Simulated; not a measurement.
Program: an electronic-structure code.

Input file:

```yaml
crystal:
  periodic: [false, false, false]
  atoms:
    - { symbol: Br, position_ang: [-0.688841, -0.200945, -2.779002] }
    - { symbol: H, position_ang: [-1.821078, -0.267294, -3.718035] }
    - { symbol: Ge, position_ang: [0.041365, 0.043182, 0.682169] }
    - { symbol: H, position_ang: [1.596389, -0.035165, 0.173127] }
    - { symbol: H, position_ang: [-0.849869, -0.76853, -0.196869] }
    - { symbol: H, position_ang: [-0.371308, 1.490413, 0.635281] }
    - { symbol: H, position_ang: [0.047755, -0.175422, 2.095887] }
basis:
  gaussian: { orbitals: def2-SVP }
hamiltonian:
  xc: pbe
md:
  timestep: 4.0
  n_steps: 25
  ensemble: nvt_langevin
  temperature: 100.0
  initial_velocities: maxwell_boltzmann
  seed: 18039
  temperature_schedule: [{ n_steps: 500, end_temperature: 100.0 }]
scf:
  lower_state_search: "off"
```

Run as:

```bash
$ dft run input.yaml --threads 2 --pin off --max-ram 3072MiB --backend cpu --events-out ev --progress --plain --runs-dir out
```

Q: Does this input run?

A: The program refused the input.

```
Error: invalid value for `md.temperature_schedule`: takes 500 steps (the sum of its n_steps), more than the run's md.n_steps: 25 — raise that, or shorten the schedule
```

The PBE/def2-SVP dynamics run behind this (7 atoms in its input) lasted 0.03 s of wall time on 2 threads of Arm Neoverse N1. The host was shared, so the time is rough. The program was a development build.
